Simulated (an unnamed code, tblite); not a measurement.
AlF3 adduct: vertical IE (eV) at several levels, gas phase, relaxed structures; the unnamed code, xTB through tblite. Raw xTB energies of ions are shifted by several eV. A dash marks a value that wasn't run or was left out as unsound. The structures are stationary points that may keep the symmetry of their start. Remarks come from the PBE and PBE0 runs and from stability tests at other levels; not every state was tested. HOMO above LUMO (over both spins in singlets and doublets, within one spin in higher multiplets; at PBE or PBE0), or a gap under 0.15 eV within one spin, warns that the state may not be the lowest or that an electron is smeared out.

```tsv
species	state	geometry	PBE-D4/def2-TZVP	r2SCAN-D4/def2-TZVP	PBE0-D4/def2-TZVP	remarks
Al(CO)F3 (AlCOF3)	singlet to doublet	r2SCAN-D4/def2-SVP	12.69	13.03	13.54	–
Al(H2S)F3 (AlH2SF3)	singlet to doublet	PBE-D4/def2-SVP	11.62	11.90	12.27	gap within one spin near zero at PBE or PBE0 (+1 doublet)
Al(H2O)F3 (AlOF3H2)	singlet to doublet	PBE0-D4/def2-SVP	12.34	12.68	13.21	gap within one spin near zero at PBE or PBE0 (+1 doublet)
Al(NH3)F3 (AlNF3H3)	singlet to doublet	r2SCAN-D4/def2-SVP	11.96	12.30	12.84	gap within one spin near zero at PBE or PBE0 (+1 doublet)
Al(PH3)F3 (AlPH3F3)	singlet to doublet	r2SCAN-D4/def2-SVP	11.44	11.69	12.06	gap within one spin near zero at PBE or PBE0 (+1 doublet)
Al(PMe2H)F3 (C2H7AlF3P)	singlet to doublet	PBE0-D4/def2-SVP	10.34	–	10.83	–
Al(OPMe3)F3 (C3H9AlF3OP)	singlet to doublet	PBE-D4/def2-SVP	10.55	–	11.33	gap within one spin near zero at PBE or PBE0 (+1 doublet)
```

Problem. Estimate the column for GFN1-xTB.

Solution. Al(CO)F3 (AlCOF3) 17.87; Al(H2S)F3 (AlH2SF3) 16.72; Al(H2O)F3 (AlOF3H2) 17.41; Al(NH3)F3 (AlNF3H3) 16.85; Al(PH3)F3 (AlPH3F3) 16.39; Al(PMe2H)F3 (C2H7AlF3P) 15.24; Al(OPMe3)F3 (C3H9AlF3OP) 15.65.

Over the 5 species that have every level, the mean is 17.05 at GFN1-xTB, 12.01 at PBE-D4/def2-TZVP, 12.32 at r2SCAN-D4/def2-TZVP, 12.78 at PBE0-D4/def2-TZVP.

Time and hardware: 95 timed runs behind this (inputs of 6 to 18 atoms), on 1 to 4 threads of various Arm Neoverse and Intel Xeon processors. Of these: PBE0-D4/def2-SVP relaxation in the unnamed code (2 runs, 7 to 14 atoms), 25 to 29 s each on 4 threads. Each time covers all that its run computed. The hosts were shared with other jobs. The unnamed code was a development build.
